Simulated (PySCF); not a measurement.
Isomers of C5H14OSi2.

All values: CAM-B3LYP/def2-SVPD (PySCF) at PBE0-D3(BJ)/def2-SVP geometries, gas phase, one conformer each. Core orbitals are frozen in the response; Δα² is half the sum of the squared differences of the principal polarisabilities.

(1) Rank by mean static polarisability, highest first.
A. `[SiH3:1][CH2:2][SiH:3]1[CH2:4][CH2:5][O:6][CH2:7][CH2:8]1` with Si1–C2–Si3–C4 -179°, C2–Si3–C4–C5 162°, Si3–C4–C5–O6 -56°, C4–C5–O6–C7 73°, C5–O6–C7–C8 -72°
B. `[CH3:1][CH2:2][CH2:3][C@@H:4]1[CH2:5][SiH2:6][O:7][SiH2:8]1` with C1–C2–C3–C4 179°, C2–C3–C4–C5 -179°, C3–C4–C5–Si6 -162°, C4–C5–Si6–O7 28°, C5–Si6–O7–Si8 -9°, Si6–O7–Si8–C4 -9°
C. `[CH3:1][CH2:2]/[C:3](=[CH:4]/[SiH3:5])[Si@H:6]([CH3:7])[OH:8]` with C1–C2–C3–C4 107°, C2–C3–Si6–C7 -117°, C3–Si6–O8–H 57°
D. `[CH2:1]=[C:2]([CH3:3])[Si@@:4]([OH:5])([SiH3:6])[CH2:7][CH3:8]` with C1–C2–Si4–O5 -11°, C2–Si4–O5–H -62°, C2–Si4–C7–C8 177°

(2) Rank by HOMO energy, highest first.
A. `[CH3:1][CH2:2][O:3][Si@@H:4]([CH3:5])/[CH:6]=[CH:7]/[SiH3:8]` with C1–C2–O3–Si4 169°, C2–O3–Si4–C5 67°, O3–Si4–C6–C7 -129°
B. `[CH2:1]=[CH:2][CH2:3][Si:4]([CH3:5])([CH3:6])[O:7][SiH3:8]` with C1–C2–C3–Si4 -105°, C2–C3–Si4–C5 -57°, C3–Si4–O7–Si8 -30°
C. `[CH2:1]=[C:2]([CH3:3])[Si@@:4]([OH:5])([SiH3:6])[CH2:7][CH3:8]` with C1–C2–Si4–O5 -11°, C2–Si4–O5–H -62°, C2–Si4–C7–C8 177°
D. `[CH3:1][CH2:2][CH2:3][C@@H:4]1[CH2:5][SiH2:6][O:7][SiH2:8]1` with C1–C2–C3–C4 179°, C2–C3–C4–C5 -179°, C3–C4–C5–Si6 -162°, C4–C5–Si6–O7 28°, C5–Si6–O7–Si8 -9°, Si6–O7–Si8–C4 -9°
E. `[SiH3:1][CH2:2][C@@H:3]1[CH2:4][O:5][CH2:6][CH2:7][SiH2:8]1` with Si1–C2–C3–C4 -174°, C2–C3–C4–O5 177°, C3–C4–O5–C6 74°, C4–O5–C6–C7 -72°, O5–C6–C7–Si8 54°
F. `[CH3:1][CH2:2]/[C:3](=[CH:4]\[SiH3:5])[Si@@H:6]([CH3:7])[OH:8]` with C1–C2–C3–C4 115°, C2–C3–Si6–C7 98°, C3–Si6–O8–H -53°

(3) Rank by HOMO–LUMO gap, lowest first.
A. `[CH2:1]=[CH:2][CH2:3][Si:4]([CH3:5])([CH3:6])[O:7][SiH3:8]` with C1–C2–C3–Si4 -105°, C2–C3–Si4–C5 -57°, C3–Si4–O7–Si8 -30°
B. `[CH3:1][CH2:2][CH2:3][C@@H:4]1[CH2:5][SiH2:6][O:7][SiH2:8]1` with C1–C2–C3–C4 179°, C2–C3–C4–C5 -179°, C3–C4–C5–Si6 -162°, C4–C5–Si6–O7 28°, C5–Si6–O7–Si8 -9°, Si6–O7–Si8–C4 -9°
C. `[SiH3:1][CH2:2][C@@H:3]1[CH2:4][O:5][CH2:6][CH2:7][SiH2:8]1` with Si1–C2–C3–C4 -174°, C2–C3–C4–O5 177°, C3–C4–O5–C6 74°, C4–O5–C6–C7 -72°, O5–C6–C7–Si8 54°
D. `[CH3:1][CH2:2][O:3][Si@@H:4]([CH3:5])/[CH:6]=[CH:7]/[SiH3:8]` with C1–C2–O3–Si4 169°, C2–O3–Si4–C5 67°, O3–Si4–C6–C7 -129°
E. `[CH3:1][CH2:2]/[C:3](=[CH:4]\[SiH3:5])[Si@@H:6]([CH3:7])[OH:8]` with C1–C2–C3–C4 115°, C2–C3–Si6–C7 98°, C3–Si6–O8–H -53°

Results:

(1) D (18.00 Å³), C (17.59 Å³), A (17.04 Å³), B (16.50 Å³).

(2) B (-8.30 eV), C (-8.49 eV), E (-8.75 eV), F (-8.88 eV), A (-9.18 eV), D (-9.34 eV).

(3) E (9.03 eV), A (9.25 eV), D (9.41 eV), C (9.90 eV), B (10.39 eV).

All values together:

| SMILES | μ (D) | HOMO (eV) | LUMO (eV) | α (Å³) | Δα (Å³) | ΔSCF removal energy (eV) |
| --- | --- | --- | --- | --- | --- | --- |
| [SiH3]C[SiH]1CCOCC1 | 0.96 | -8.80 | 1.13 | 17.04 | 4.91 | 9.47 |
| C=CC[Si](C)(C)O[SiH3] | 1.29 | -8.30 | 0.96 | 16.97 | 3.62 | 8.96 |
| CC/C(=C/[SiH3])[Si@H](C)O | 1.62 | -8.89 | 0.18 | 17.59 | 5.06 | 9.42 |
| [SiH3]C[C@@H]1COCC[SiH2]1 | 0.80 | -8.75 | 1.15 | 17.11 | 4.82 | 9.37 |
| CCO[Si@@H](C)/C=C/[SiH3] | 1.46 | -9.18 | 0.24 | 18.03 | 7.41 | 9.77 |
| C=C(C)[Si@@](O)([SiH3])CC | 2.24 | -8.49 | 0.68 | 18.00 | 3.44 | 9.07 |
| CCC[C@@H]1C[SiH2]O[SiH2]1 | 2.04 | -9.34 | 1.05 | 16.50 | 4.68 | 9.95 |
| CC/C(=C\[SiH3])[Si@@H](C)O | 1.38 | -8.88 | 0.15 | 17.69 | 5.34 | 9.41 |

Conformers: `[SiH3:1][CH2:2][SiH:3]1[CH2:4][CH2:5][O:6][CH2:7][CH2:8]1` with Si1–C2–Si3–C4 -179°, C2–Si3–C4–C5 162°, Si3–C4–C5–O6 -56°, C4–C5–O6–C7 73°, C5–O6–C7–C8 -72°; `[CH2:1]=[CH:2][CH2:3][Si:4]([CH3:5])([CH3:6])[O:7][SiH3:8]` with C1–C2–C3–Si4 -105°, C2–C3–Si4–C5 -57°, C3–Si4–O7–Si8 -30°; `[CH3:1][CH2:2]/[C:3](=[CH:4]/[SiH3:5])[Si@H:6]([CH3:7])[OH:8]` with C1–C2–C3–C4 107°, C2–C3–Si6–C7 -117°, C3–Si6–O8–H 57°; `[SiH3:1][CH2:2][C@@H:3]1[CH2:4][O:5][CH2:6][CH2:7][SiH2:8]1` with Si1–C2–C3–C4 -174°, C2–C3–C4–O5 177°, C3–C4–O5–C6 74°, C4–O5–C6–C7 -72°, O5–C6–C7–Si8 54°; `[CH3:1][CH2:2][O:3][Si@@H:4]([CH3:5])/[CH:6]=[CH:7]/[SiH3:8]` with C1–C2–O3–Si4 169°, C2–O3–Si4–C5 67°, O3–Si4–C6–C7 -129°; `[CH2:1]=[C:2]([CH3:3])[Si@@:4]([OH:5])([SiH3:6])[CH2:7][CH3:8]` with C1–C2–Si4–O5 -11°, C2–Si4–O5–H -62°, C2–Si4–C7–C8 177°; `[CH3:1][CH2:2][CH2:3][C@@H:4]1[CH2:5][SiH2:6][O:7][SiH2:8]1` with C1–C2–C3–C4 179°, C2–C3–C4–C5 -179°, C3–C4–C5–Si6 -162°, C4–C5–Si6–O7 28°, C5–Si6–O7–Si8 -9°, Si6–O7–Si8–C4 -9°; `[CH3:1][CH2:2]/[C:3](=[CH:4]\[SiH3:5])[Si@@H:6]([CH3:7])[OH:8]` with C1–C2–C3–C4 115°, C2–C3–Si6–C7 98°, C3–Si6–O8–H -53°.

Question: By how much does the ΔSCF value exceed −ε(HOMO) over the species that have both?

Answer: By 0.53 to 0.67 eV, 0.60 eV on average, over 8 species.

Cost: 8 timed runs behind this (TDDFT CAM-B3LYP/def2-SVPD; inputs of 22 atoms) needed 5.9 to 19 min of wall time each (median 14 min), on one thread of various Arm Neoverse and Intel Xeon processors (where recorded). Some hosts were shared with other jobs, which can slow a run.
